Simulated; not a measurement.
Computed with an electronic-structure code on PBE0-D4/def2-TZVP structures; ΔE is electronic, products minus reactants. CCSD(T)/CBS adds triple-zeta CCSD(T) − MP2 to the extrapolated MP2 energy (def2 sets, frozen cores). This one scheme is used for every species. DFT in def2-TZVPP. B3LYP here is the variant with VWN-RPA as its local correlation; programs differ in this. Each species was taken in one conformer, which may not be the lowest.

Consider the ligand exchange at the Si–O bond: `C[Si](O)(O)Cl` + CH₃OH → `CO[Si](C)(O)Cl` + H₂O.

(1) Is it downhill or uphill in electronic energy at CCSD(T)/CBS, and by how much? (An estimate is asked.)

(2) What do these levels give: r2SCAN-D4, B3LYP-D4, ωB97X-V, r2SCAN, SCS-MP2/def2-TZVPP, HF/CBS(def2)? (Best estimate.)

Largest T1 diagnostic among the species: 0.010.

## Answers

(1) Computed: Downhill: ΔE = -5.2 kJ/mol.

(2) Computed: r2SCAN-D4 -0.8, B3LYP-D4 -3.7, ωB97X-V -1.7, r2SCAN 0.8, SCS-MP2/def2-TZVPP -3.0, HF/CBS(def2) 2.7 kJ/mol.

In def2-TZVPP, CCSD(T) changes the Hartree–Fock value by −7.1 kJ/mol (the triples alone add −1.2 kJ/mol) and MP2 changes it by −8.3 kJ/mol. The D4 term adds −7.3 kJ/mol with B3LYP and −4.4 kJ/mol with PBE0; it sums over pairs of atoms, weighted by their polarisabilities, and B3LYP, whose exchange is more repulsive, gets the larger term.

Wall-clock times of runs on species here (3 to 13 atoms): PBE0-D4/def2-TZVPP single point (4 runs), 0.2 to 3.6 s each on 2 to 4 threads, plus one NVIDIA H100 GPU for one of the runs; PBE0-D4/def2-TZVP vibrational analysis (3 runs), 0.8 to 60 s each on 2 to 4 threads. They ran on AMD EPYC 7R13 or AMD EPYC 9R45 (where recorded). Some hosts and some GPUs were shared with other jobs. The program was a development build.
